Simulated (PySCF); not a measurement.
PySCF input:

```python
from pyscf import gto, scf, mp, cc as ccmod

mol = gto.M(
    atom='''
    C    -1.40547486    0.30099854    0.07374885
    S     0.21935365   -0.50422896   -0.16615706
    O     1.26866513    0.60802811    0.23096221
    H    -1.53048985    0.62032050    1.11720610
    H    -2.19873660   -0.41231802   -0.18333439
    H    -1.49690385    1.18944476   -0.56554948
    ''',
    basis='cc-pvdz',
    charge=-1,
    spin=0,
    verbose=4,
)

mf = scf.RHF(mol)
mf.conv_tol = 1e-10
mf.max_cycle = 100
mf.kernel()
mp2 = mp.MP2(mf, frozen=7).run()
cc = ccmod.CCSD(mf, frozen=7)
cc.max_cycle = 100
cc.kernel()
et = cc.ccsd_t()
print(f'E(CCSD(T)) = {cc.e_tot + et:.9f}')
```

**Question.** Which total energy does the run end on?

**Answer.** -512.44598 Eh (CCSD(T)/cc-pVDZ).
